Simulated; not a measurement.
Program: an electronic-structure code. Geometries: PBE0-D4/def2-TZVP. ΔE: electronic, gas phase. CCSD(T)/CBS is the MP2 limit (def2-TZVPP, def2-QZVPP) plus CCSD(T) − MP2 in def2-TZVPP, frozen cores. This one scheme is used for every species. DFT in def2-TZVPP. B3LYP here is the variant with VWN-RPA as its local correlation; programs differ in this. HSE06 is defined as in plane-wave codes. For Ga outer-core shells are correlated without core-valence functions, which leaves a few kJ/mol of doubt a bond. Scalar relativity is left out up to krypton. One conformer a species, not always the lowest.

`C=[C](O)[GaH2]` + `NS` → `[NH2][GaH2]` + `C=C(O)S`  (formal exchange of groups at a Ga–C bond)

**Question.** Is it downhill or uphill in electronic energy at CCSD(T)/CBS, and by how much? (Estimate.)

**Answer.** The program gave: Downhill: ΔE = -127.1 kJ/mol.

**Question.** What do these levels give: revPBE-D4, B97M-V, B3LYP-D4, r2SCAN0-D4, HSE06-D4, ωB97X-V, ωB97M-V, r2SCAN0, HF/def2-TZVPP, HF/CBS(def2), MP2/CBS(def2), CCSD/CBS(def2)? (Estimate.)

**Answer.** The calculation gave: revPBE-D4 -121.6, B97M-V -130.7, B3LYP-D4 -122.5, r2SCAN0-D4 -129.6, HSE06-D4 -123.7, ωB97X-V -123.2, ωB97M-V -122.8, r2SCAN0 -129.6, HF/def2-TZVPP -120.6, HF/CBS(def2) -120.5, MP2/CBS(def2) -135.1, CCSD/CBS(def2) -125.5 kJ/mol.

Largest T1 diagnostic among the species: 0.014.

At CCSD(T), def2-SVP lies −14.5 kJ/mol from the extrapolated value and def2-TZVPP −0.8 kJ/mol. Leaving LDA and LC-ωPBE aside and taking each functional with its dispersion term where it has one, the values, not all of them listed here, spread over 9.4 kJ/mol, from r2SCAN-D4 to revPBE-D4. LDA lies −10.3 kJ/mol from PBE without D4.

Wall-clock times of runs on species here (5 to 9 atoms): revPBE-D4/def2-TZVPP single point (4 runs), 0.35 to 2.2 s each; B3LYP-D4/def2-TZVPP single point (4 runs), 0.6 to 4.3 s each; wB97M-V/def2-TZVPP single point (4 runs), 1.4 to 11 s each; PBE0-D4/def2-TZVP vibrational analysis (4 runs), 9 s to 2.3 min each. They ran on 2 to 4 threads of various AMD EPYC and Arm Neoverse processors. The hosts were shared with other jobs. The program was a development build.
